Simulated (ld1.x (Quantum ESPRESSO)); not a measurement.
LDA (PZ) PAW dataset for Ac (Z = 89), fully relativistic all-electron reference.

The input file (ld1.x (Quantum ESPRESSO) 7.5):

```
&input
   title='Ac', zed=89., rel=2, dft='PZ', iswitch=3,
   config='[Rn] 5f-2 6d1 7s2 7p0', rel_dist='average',
   nld=7, rlderiv=3.05, eminld=-5.0, emaxld=5.0, deld=0.02
 /
 &inputp
   pseudotype=3, lpaw=.true., tm=.true., lloc=-1, rcloc=2.00,
   nlcc=.false.,
   which_augfun='BESSEL', rmatch_augfun=2.05,
   file_pseudopw='Ac.UPF', file_wfcaegen='ae.wfc', file_wfcncgen='nc.wfc', file_beta='beta', file_chi='chi', file_wfcusgen='us.wfc'
 /
7
6S  1  0   2.00   0.00  2.00  2.65  0.0
7S  2  0   2.00   0.00  2.00  2.65  0.0
6P  2  1   6.00   0.00  2.55  2.75  0.0
7P  3  1   0.00   0.00  2.55  2.75  0.0
6D  3  2   1.00   0.00  2.40  2.80  0.0
6D  3  2   0.00   0.20  2.40  2.80  0.0
5F  4  3  -2.00   0.40  2.60  2.75  0.0
 &test
   configts(1)='6s2 6p6 6d1 7s2 7p0'
 /
```

Command:

```bash
ld1.x < Ac.in > Ac.out
```

Resulting log (shortened: banner, matrices, multipoles, cross overlaps and the repeated all-electron block are left out):

```
Program LD1 v.7.5

     !!!!!!!!!!!!!!!!!!! WARNING !!!!!!!!!!!!!!!!!!!!!!!
     Message from routine ld1_readin:
     US requires at least two energies per channel 5F
     !!!!!!!!!!!!!!!!!!!!!!!!!!!!!!!!!!!!!!!!!!!!!!!!!!!

     !!!!!!!!!!!!!!!!!!! WARNING !!!!!!!!!!!!!!!!!!!!!!!
     Message from routine ld1_readin:
     US requires at least two energies per channel 5F
     !!!!!!!!!!!!!!!!!!!!!!!!!!!!!!!!!!!!!!!!!!!!!!!!!!!
 classical turning point too close to mesh           7           0          -1
 classical turning point too close to mesh           7           1           1
 classical turning point too close to mesh           7           1          -2
     --------------------------- All-electron run ----------------------------

     Ac
     dirac relativistic calculation

     atomic number is 89.00
     dft =PZ   lsd =0 sic =0 latt =0  beta=0.20 tr2=1.0E-14
     Exchange-correlation= PZ
                           (   1   1   0   0   0   0   0)
     mesh =1289 r(mesh) = 100.62127 a.u. xmin = -7.00 dx = 0.01250
     1 Ry =  13.60569312 eV, c = 137.03599908

     n l j   nl                  e(Ry)          e(Ha)          e(eV)
     Spin orbit split results
     1 0 0.5 1S 1( 2.00)     -7850.4604     -3925.2302   -106810.9547
     2 0 0.5 2S 1( 2.00)     -1447.7764      -723.8882    -19698.0012
     2 1 0.5 2P 1( 2.00)     -1394.6308      -697.3154    -18974.9187
     2 1 1.5 2P 1( 4.00)     -1155.9032      -577.9516    -15726.8644
     3 0 0.5 3S 1( 2.00)      -360.9084      -180.4542     -4910.4085
     3 1 0.5 3P 1( 2.00)      -336.7830      -168.3915     -4582.1661
     3 1 1.5 3P 1( 4.00)      -282.2788      -141.1394     -3840.5981
     4 0 0.5 4S 1( 2.00)       -89.5837       -44.7918     -1218.8478
     4 1 0.5 4P 1( 2.00)       -78.8432       -39.4216     -1072.7165
     4 1 1.5 4P 1( 4.00)       -64.8616       -32.4308      -882.4874
     3 2 1.5 3D 1( 4.00)      -243.5744      -121.7872     -3313.9985
     3 2 2.5 3D 1( 6.00)      -232.3273      -116.1636     -3160.9739
     5 0 0.5 5S 1( 2.00)       -19.2291        -9.6146      -261.6256
     5 1 0.5 5P 1( 2.00)       -15.1795        -7.5898      -206.5278
     5 1 1.5 5P 1( 4.00)       -12.0215        -6.0108      -163.5611
     4 2 1.5 4D 1( 4.00)       -47.6084       -23.8042      -647.7452
     4 2 2.5 4D 1( 6.00)       -45.0173       -22.5087      -612.4920
     6 0 0.5 6S 1( 2.00)        -2.9821        -1.4910       -40.5735
     5 2 1.5 5D 1( 4.00)        -6.1310        -3.0655       -83.4166
     5 2 2.5 5D 1( 6.00)        -5.6750        -2.8375       -77.2125
     4 3 2.5 4F 1( 6.00)       -22.3834       -11.1917      -304.5418
     4 3 3.5 4F 1( 8.00)       -21.7307       -10.8654      -295.6617
     6 1 0.5 6P 1( 2.00)        -1.8576        -0.9288       -25.2740
     6 1 1.5 6P 1( 4.00)        -1.3585        -0.6792       -18.4832
     6 2 1.5 6D 1( 0.40)        -0.1918        -0.0959        -2.6100
     6 2 2.5 6D 1( 0.60)        -0.1637        -0.0819        -2.2279
     7 0 0.5 7S 1( 2.00)        -0.3005        -0.1503        -4.0890
     7 1 0.5 7P 1( 0.00)        -0.1216        -0.0608        -1.6542
     7 1 1.5 7P 1( 0.00)        -0.0831        -0.0415        -1.1300
     Averaged results
     1 0     1S 1( 2.00)     -7850.4604     -3925.2302   -106810.9547
     2 0     2S 1( 2.00)     -1447.7764      -723.8882    -19698.0012
     2 1     2P 1( 6.00)     -1235.4791      -617.7395    -16809.5492
     3 0     3S 1( 2.00)      -360.9084      -180.4542     -4910.4085
     3 1     3P 1( 6.00)      -300.4468      -150.2234     -4087.7874
     4 0     4S 1( 2.00)       -89.5837       -44.7918     -1218.8478
     4 1     4P 1( 6.00)       -69.5222       -34.7611      -945.8971
     3 2     3D 1(10.00)      -236.8261      -118.4131     -3222.1837
     5 0     5S 1( 2.00)       -19.2291        -9.6146      -261.6256
     5 1     5P 1( 6.00)       -13.0742        -6.5371      -177.8833
     4 2     4D 1(10.00)       -46.0538       -23.0269      -626.5933
     6 0     6S 1( 2.00)        -2.9821        -1.4910       -40.5735
     5 2     5D 1(10.00)        -5.8574        -2.9287       -79.6941
     4 3     4F 1(14.00)       -22.0105       -11.0052      -299.4675
     6 1     6P 1( 6.00)        -1.5249        -0.7624       -20.7468
     6 2     6D 1( 1.00)        -0.1750        -0.0875        -2.3807
     7 0     7S 1( 2.00)        -0.3005        -0.1503        -4.0890
     7 1     7P 1( 0.00)        -0.0959        -0.0479        -1.3047

     final scf error:  8.2E-15 reached in  32 iterations

     Etot =  -51545.831627 Ry,  -25772.915813 Ha, -701316.766886 eV

     Ekin =   62154.501011 Ry,   31077.250505 Ha,  845655.066963 eV
     Encl = -132200.041526 Ry,  -66100.020763 Ha,-1798673.195847 eV
     Eh   =   19374.270517 Ry,    9687.135258 Ha,  263600.379130 eV
     Exc  =    -874.561628 Ry,    -437.280814 Ha,  -11899.017132 eV

     normalization and overlap integrals

     s(1S/1S) =  1.000000  <r> =   0.0143  <r2> =    0.0003  r(max) =   0.0086
     s(2S/2S) =  1.000000  <r> =   0.0594  <r2> =    0.0043  r(max) =   0.0510
     s(2P/2P) =  1.000000  <r> =   0.0483  <r2> =    0.0030  r(max) =   0.0373
     s(2P/2P) =  1.000000  <r> =   0.0582  <r2> =    0.0041  r(max) =   0.0456
     s(3S/3S) =  1.000000  <r> =   0.1547  <r2> =    0.0275  r(max) =   0.1439
     s(3P/3P) =  1.000000  <r> =   0.1456  <r2> =    0.0248  r(max) =   0.1335
     s(3P/3P) =  1.000000  <r> =   0.1633  <r2> =    0.0310  r(max) =   0.1513
     s(4S/4S) =  1.000000  <r> =   0.3377  <r2> =    0.1289  r(max) =   0.3203
     s(4P/4P) =  1.000000  <r> =   0.3366  <r2> =    0.1291  r(max) =   0.3163
     s(4P/4P) =  1.000000  <r> =   0.3727  <r2> =    0.1578  r(max) =   0.3495
     s(3D/3D) =  1.000000  <r> =   0.1411  <r2> =    0.0234  r(max) =   0.1164
     s(3D/3D) =  1.000000  <r> =   0.1464  <r2> =    0.0250  r(max) =   0.1208
     s(5S/5S) =  1.000000  <r> =   0.7143  <r2> =    0.5708  r(max) =   0.6780
     s(5P/5P) =  1.000000  <r> =   0.7474  <r2> =    0.6277  r(max) =   0.6951
     s(5P/5P) =  1.000000  <r> =   0.8282  <r2> =    0.7704  r(max) =   0.7683
     s(4D/4D) =  1.000000  <r> =   0.3712  <r2> =    0.1589  r(max) =   0.3409
     s(4D/4D) =  1.000000  <r> =   0.3822  <r2> =    0.1682  r(max) =   0.3495
     s(6S/6S) =  1.000000  <r> =   1.6005  <r2> =    2.8629  r(max) =   1.4533
     s(5D/5D) =  1.000000  <r> =   0.9452  <r2> =    1.0165  r(max) =   0.8491
     s(5D/5D) =  1.000000  <r> =   0.9751  <r2> =    1.0819  r(max) =   0.8705
     s(4F/4F) =  1.000000  <r> =   0.3762  <r2> =    0.1666  r(max) =   0.3009
     s(4F/4F) =  1.000000  <r> =   0.3817  <r2> =    0.1715  r(max) =   0.3046
     s(6P/6P) =  1.000000  <r> =   1.8069  <r2> =    3.6744  r(max) =   1.6062
     s(6P/6P) =  1.000000  <r> =   2.0507  <r2> =    4.7428  r(max) =   1.7974
     s(6D/6D) =  1.000000  <r> =   3.4293  <r2> =   13.9829  r(max) =   2.6153
     s(6D/6D) =  1.000000  <r> =   3.6325  <r2> =   15.7284  r(max) =   2.7152
     s(7S/7S) =  1.000000  <r> =   4.3097  <r2> =   20.9461  r(max) =   3.7112
     s(7P/7P) =  1.000000  <r> =   5.6149  <r2> =   35.9090  r(max) =   4.7061
     s(7P/7P) =  1.000000  <r> =   6.4411  <r2> =   47.2944  r(max) =   5.3998

     ------------------------ End of All-electron run ------------------------

     --------------------- Generating PAW atomic setup --------------------

      Generating local potential from pseudized AE potential:
      Matching radius rcloc =   2.0000

      Local pseudo, rcloc= 1.986 Estimated cut-off energy=     6.32 Ry

      Computing core charge for PAW:

       r > 1.30 : true rho core
       r < 1.30 : rho core = a sin(br)/r    a=  13.32  b=   2.08

      Integrated core pseudo-charge :  10.66

     Fully relativistic calculation: |psi|^2

     Wfc 6S LC norm =  0.99975574 SC norm =  0.00024414 missing  0.00000011
     Speed at rcutus      0.380 a.u.,  v/c =  0.002773,  (v/c)^2 = -0.00000769

     Wfc 7S LC norm =  0.99996723 SC norm =  0.00003096 missing  0.00000181
     Speed at rcutus      0.428 a.u.,  v/c =  0.003125,  (v/c)^2 =  0.00000976

     Wfc 6P LC norm =  0.99980874 SC norm =  0.00019112 missing  0.00000014
     Speed at rcutus      0.286 a.u.,  v/c =  0.002084,  (v/c)^2 = -0.00000434

     Wfc 6P LC norm =  0.99985066 SC norm =  0.00014832 missing  0.00000102
     Speed at rcutus      0.024 a.u.,  v/c =  0.000173,  (v/c)^2 = -0.00000003

     Wfc 7P LC norm =  0.99998172 SC norm =  0.00001759 missing  0.00000069
     Speed at rcutus      0.228 a.u.,  v/c =  0.001662,  (v/c)^2 =  0.00000276

     Wfc 7P LC norm =  0.99998603 SC norm =  0.00001211 missing  0.00000185
     Speed at rcutus      0.089 a.u.,  v/c =  0.000652,  (v/c)^2 =  0.00000042

     Wfc 6D LC norm =  0.99994702 SC norm =  0.00005282 missing  0.00000016
     Speed at rcutus      0.602 a.u.,  v/c =  0.004392,  (v/c)^2 =  0.00001929

     Wfc 6D LC norm =  0.99995302 SC norm =  0.00004177 missing  0.00000522
     Speed at rcutus      0.594 a.u.,  v/c =  0.004332,  (v/c)^2 =  0.00001877
      Wfc-us  6S rcutus= 2.681  Estimated cut-off energy=     7.86 Ry
      Wfc-us  7S rcutus= 2.681  Estimated cut-off energy=    15.87 Ry
      Wfc-us  6P rcutus= 2.749  Estimated cut-off energy=    11.34 Ry
      Wfc-us  6P rcutus= 2.749  Estimated cut-off energy=    11.02 Ry
      Wfc-us  7P rcutus= 2.749  Estimated cut-off energy=    20.75 Ry
      Wfc-us  7P rcutus= 2.749  Estimated cut-off energy=    18.70 Ry
      Wfc-us  6D rcutus= 2.819  Estimated cut-off energy=    14.08 Ry
      Wfc-us  6D rcutus= 2.819  Estimated cut-off energy=    14.00 Ry
      Wfc-us  6D rcutus= 2.819  Estimated cut-off energy=    14.95 Ry
      Wfc-us  6D rcutus= 2.819  Estimated cut-off energy=    14.72 Ry
      Wfc-us  5F rcutus= 2.749  Estimated cut-off energy=    30.87 Ry
      Wfc-us  5F rcutus= 2.749  Estimated cut-off energy=    28.82 Ry

     Required augmentation: BESSEL   radius:    2.050000
     Suggested rho cutoff for augmentation:  36.35 Ry

     Estimated PAW energy = -922.512960 Ryd

     ------------------- End of pseudopotential generation -------------------

 classical turning point too close to mesh           7           0          -1
 classical turning point too close to mesh           7           1           1
 classical turning point too close to mesh           7           1          -2
     Computing logarithmic derivative in   3.05761
     Computing logarithmic derivative in   3.05761
     Computing the partial wave expansion
     R is outside the sphere for l=    0 j= 0.50
     R is outside the sphere for l=    0 j= 0.50
     R is outside the sphere for l=    1 j= 0.50
     R is outside the sphere for l=    1 j= 0.50
     R is outside the sphere for l=    1 j= 1.50
     R is outside the sphere for l=    1 j= 1.50
     R is outside the sphere for l=    2 j= 1.50
     R is outside the sphere for l=    2 j= 1.50
     R is outside the sphere for l=    2 j= 2.50
     R is outside the sphere for l=    2 j= 2.50
     R is outside the sphere for l=    3 j= 2.50
     R is outside the sphere for l=    3 j= 3.50

     ---------------------- Testing the pseudopotential ----------------------

     Ac
     dirac relativistic calculation

     atomic number is 89.00   valence charge is 11.00
     dft = SLA  PZ   NOGX NOGC   lsd =0 sic =0 latt =0  beta=0.20 tr2=1.0E-14
     mesh =1289 r(mesh) = 100.62127 xmin = -7.00 dx = 0.01250

     n l  j  nl             e AE (Ry)       e PS (Ry)    De AE-PS (Ry)
     1 0 0.5 6S   1( 2.00)       -2.98210       -2.98210        0.00000
     2 1 0.5 6P   1( 2.00)       -1.85761       -1.85761        0.00000
     2 1 1.5 6P   1( 4.00)       -1.35849       -1.35849        0.00000
     3 2 1.5 6D   1( 0.40)       -0.19183       -0.19183       -0.00000
     3 2 2.5 6D   1( 0.60)       -0.16375       -0.16375        0.00000
     2 0 0.5 7S   1( 2.00)       -0.30053       -0.30053        0.00000
     3 1 0.5 7P   1( 0.00)       -0.12158       -0.12158       -0.00000
     3 1 1.5 7P   1( 0.00)       -0.08305       -0.08305       -0.00000

     eps = 1.3E-15  iter =  4

     Etot =  -51545.831627 Ry,  -25772.915813 Ha, -701316.766886 eV
     Etotps =  -922.512958 Ry,    -461.256479 Ha,  -12551.428209 eV

     Ekin =     130.838227 Ry,      65.419114 Ha,    1780.144766 eV
     Encl =    -224.857512 Ry,    -112.428756 Ha,   -3059.342302 eV
     Ehrt =      46.067926 Ry,      23.033963 Ha,     626.786058 eV
     Ecxc =    -874.561599 Ry,    -437.280799 Ha,  -11899.016731 eV

     ---------------------- End of pseudopotential test ----------------------
```

Generation and configuration tests took about 3.1 s on one core of a shared server CPU.

Transferability test of the new file with ld1.x, input:

```
&input
   title='Ac', zed=89., rel=2, dft='PZ', iswitch=2,
   config='[Rn] 5f-2 6d1 7s2 7p0', rel_dist='average'
 /
 &test
   file_pseudo='Ac.UPF', nconf=8,
   configts(1)='6s2 6p6 6d1 7s2 7p0',
   configts(2)='6s2 6p6 6d1 7s1 7p0',
   configts(3)='6s2 6p6 6d1 7s0 7p0',
   configts(4)='6s2 6p6 6d0 7s0 7p0',
   configts(5)='6s2 6p6 6d1 7s0 7p2',
   configts(6)='6s2 6p6 6d2 7s1 7p0',
   configts(7)='6s1 6p6 6d1 7s2 7p0',
   configts(8)='6s2 6p6 6d1 7s1 7p1'
 /
```

```bash
ld1.x < Ac.test.in > Ac.test.out
```

Pseudopotential blocks of its output, shortened (energy terms left out):

```
     ---------------------- Testing the pseudopotential ----------------------

     n l  j  nl             e AE (Ry)       e PS (Ry)    De AE-PS (Ry)
     1 0 0.5 6S   1( 2.00)       -2.98210       -2.98210        0.00000
     2 1 0.5 6P   1( 2.00)       -1.85761       -1.85761        0.00000
     2 1 1.5 6P   1( 4.00)       -1.35849       -1.35849        0.00000
     3 2 1.5 6D   1( 0.40)       -0.19183       -0.19183       -0.00000
     3 2 2.5 6D   1( 0.60)       -0.16375       -0.16375        0.00000
     2 0 0.5 7S   1( 2.00)       -0.30053       -0.30053        0.00000
     3 1 0.5 7P   1( 0.00)       -0.12158       -0.12158       -0.00000
     3 1 1.5 7P   1( 0.00)       -0.08305       -0.08305       -0.00000

     eps = 1.3E-15  iter =  4

     Etot =  -51545.831627 Ry,  -25772.915813 Ha, -701316.766886 eV
     Etotps =  -922.512958 Ry,    -461.256479 Ha,  -12551.428209 eV

     ---------------------- End of pseudopotential test ----------------------

          ---------------------- Testing the pseudopotential ----------------------

     n l  j  nl             e AE (Ry)       e PS (Ry)    De AE-PS (Ry)
     1 0 0.5 6S   1( 2.00)       -3.41098       -3.41137        0.00039
     2 1 0.5 6P   1( 2.00)       -2.28496       -2.28583        0.00087
     2 1 1.5 6P   1( 4.00)       -1.78310       -1.78411        0.00101
     3 2 1.5 6D   1( 0.40)       -0.58131       -0.58173        0.00043
     3 2 2.5 6D   1( 0.60)       -0.54739       -0.54783        0.00044
     2 0 0.5 7S   1( 1.00)       -0.65540       -0.65459       -0.00081
     3 1 0.5 7P   1( 0.00)       -0.43513       -0.43569        0.00056
     3 1 1.5 7P   1( 0.00)       -0.37288       -0.37322        0.00034

     eps = 8.0E-15  iter = 18

     Etot =  -51545.357237 Ry,  -25772.678618 Ha, -701310.312477 eV
     Etotps =  -922.038774 Ry,    -461.019387 Ha,  -12544.976610 eV
     dEtot_ae =       0.474390 Ry
     dEtot_ps =       0.474184 Ry,   Delta E=       0.000206 Ry

     ---------------------- End of pseudopotential test ----------------------
```

The test run then stopped with an error in new_paw_hamiltonian: “negative rho”.
